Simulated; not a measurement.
Cost and result for the atomization energy of CH₇NSiZn, SMILES `C[N]([SiH3])[ZnH]` (11 atoms, 10 bonds).

Cartesian coordinates in Å:
```
C -1.137 -0.741 0.560
N -0.187 0.059 -0.198
Si 1.403 0.226 0.413
Zn -0.611 0.894 -1.770
H -0.800 -1.781 0.671
H -2.118 -0.779 0.078
H -1.296 -0.341 1.570
H 1.448 0.869 1.761
H 2.120 -1.078 0.546
H 2.146 1.086 -0.555
H -0.969 1.586 -3.076
```

The species carries charge 0 and has multiplicity 1. For Zn the d shell is correlated and the shells below it are frozen. Scalar relativity is left out up to krypton. All single points use the PBE0-D4/def2-TZVP geometry. Program: an electronic-structure code. All runs use 4 threads of an Intel Xeon 6985P-C on a shared host. Times are those of one run each, without the atoms' runs, and a repeat can differ threefold. Electronic energies, without spin–orbit coupling; frozen cores. CCSD(T)/CBS adds CCSD(T) − MP2 in def2-TZVPP to the MP2 limit, and its time is that of the two runs behind it. T1 = 0.015. With those shells the extrapolation isn't a true limit. B3LYP takes the VWN-RPA correlation (the form of Gaussian; ORCA's B3LYP/G).

CCSD(T)/CBS is a level of theory with its own doubt, some kJ/mol a heavy atom from the limit and from the frozen cores, so smaller differences don't rank the functionals.

| level | functions | wall time | atomization (kJ/mol) | difference from CCSD(T)/CBS | per bond |
| --- | --- | --- | --- | --- | --- |
| revPBE-D4/def2-TZVPP | 266 | 1.3 s | 3308.4 | -51.4 | -5.1 |
| PBE-D4/def2-TZVPP (with forces) | 266 | 1.6 s | 3373.8 | 14.0 | 1.4 |
| PBE0-D4/def2-TZVPP | 266 | 1.9 s | 3340.0 | -19.8 | -2.0 |
| r2SCAN-D4/def2-TZVPP (with forces) | 266 | 2.6 s | 3363.5 | 3.7 | 0.4 |
| CCSD(T)/def2-SVP | 112 | 2.8 s | 3150.2 | -209.6 | -21.0 |
| B3LYP-D4/def2-TZVPP (with forces) | 266 | 3.2 s | 3356.0 | -3.8 | -0.4 |
| PBE-QIDH/def2-TZVPP | 266 | 3.4 s | 3330.3 | -29.5 | -2.9 |
| B2PLYP/def2-TZVPP | 266 | 3.5 s | 3317.3 | -42.5 | -4.3 |
| B97M-V/def2-TZVPP | 266 | 4 s | 3359.3 | -0.5 | 0.0 |
| ωB97M-V/def2-TZVPP (with forces) | 266 | 6.5 s | 3370.0 | 10.2 | 1.0 |
| MP2/def2-QZVPP | 494 | 14 s | 3346.6 | -13.2 | -1.3 |
| CCSD(T)/def2-TZVPP | 266 | 49 s | 3272.9 | -86.9 | -8.7 |
| CCSD(T)/CBS(def2) | – | 63 s | 3359.8 | 0.0 | 0.0 |

Leaving LDA and LC-ωPBE aside and taking each functional with its dispersion term where it has one, the values, not all of them listed here, spread over 101.8 kJ/mol, from BHLYP-D4 to ωB97X-V. LDA lies +446.2 kJ/mol from PBE without D4, its usual overbinding. The D4 term adds +37.8 kJ/mol with B3LYP and +19.8 kJ/mol with PBE0; it sums over pairs of atoms, weighted by their polarisabilities, and B3LYP, whose exchange is more repulsive, gets the larger term. At CCSD(T), def2-SVP lies −209.6 kJ/mol from the extrapolated value and def2-TZVPP −86.9 kJ/mol: correlation converges slowly with the basis, and small sets miss more of it in the bonded molecule than in its fragments.
